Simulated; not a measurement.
Results of a calculation; reference values are marked as such.
Ru4+, 40 electrons, occupied as [Kr] 4d4 (the NIST ground configuration). Level of theory: Dirac Kohn-Sham, BLYP, spin-unpolarised, spherical densities, point nucleus; open shells fill j = l - 1/2 first (a radial shooting solver on a logarithmic mesh with Libxc functionals).

Unscreened Slater integrals over Kohn-Sham orbitals (cm^-1). Large and small components are both included. Empty in this configuration: 4d5/2.

integral,value
"F0(4d3/2,4d3/2)",144640
"F2(4d3/2,4d3/2)",73487
"F0(4d3/2,4p3/2)",159010
"F2(4d3/2,4p3/2)",79863
"G1(4d3/2,4p3/2)",100770
"G3(4d3/2,4p3/2)",61964
"F0(4d3/2,4p1/2)",160490
"G1(4d3/2,4p1/2)",100190
"F0(4d3/2,4s1/2)",164560
"G2(4d3/2,4s1/2)",74198
"F0(4d3/2,4d5/2)",144070
"F2(4d3/2,4d5/2)",73206
"G2(4d3/2,4d5/2)",73175
"G4(4d3/2,4d5/2)",48278
"F0(4p3/2,4p3/2)",178860
"F2(4p3/2,4p3/2)",94227
"F0(4p3/2,4p1/2)",181060
"G2(4p3/2,4p1/2)",95152
"F0(4p3/2,4s1/2)",187030
"G1(4p3/2,4s1/2)",126760
"F0(4p3/2,4d5/2)",158230
"F2(4p3/2,4d5/2)",79293
"G1(4p3/2,4d5/2)",99867
"G3(4p3/2,4d5/2)",61390
"F0(4p1/2,4p1/2)",183350
"F0(4p1/2,4s1/2)",189610
"G1(4p1/2,4s1/2)",129470
"F0(4p1/2,4d5/2)",159690
"G3(4p1/2,4d5/2)",60880
"F0(4s1/2,4s1/2)",196640
"F0(4s1/2,4d5/2)",163690
"G2(4s1/2,4d5/2)",73256
"F0(4d5/2,4d5/2)",143510
"F2(4d5/2,4d5/2)",72937
"F4(4d5/2,4d5/2)",48120

Run time: the run behind this took 0.17 s on one thread (processor not recorded).
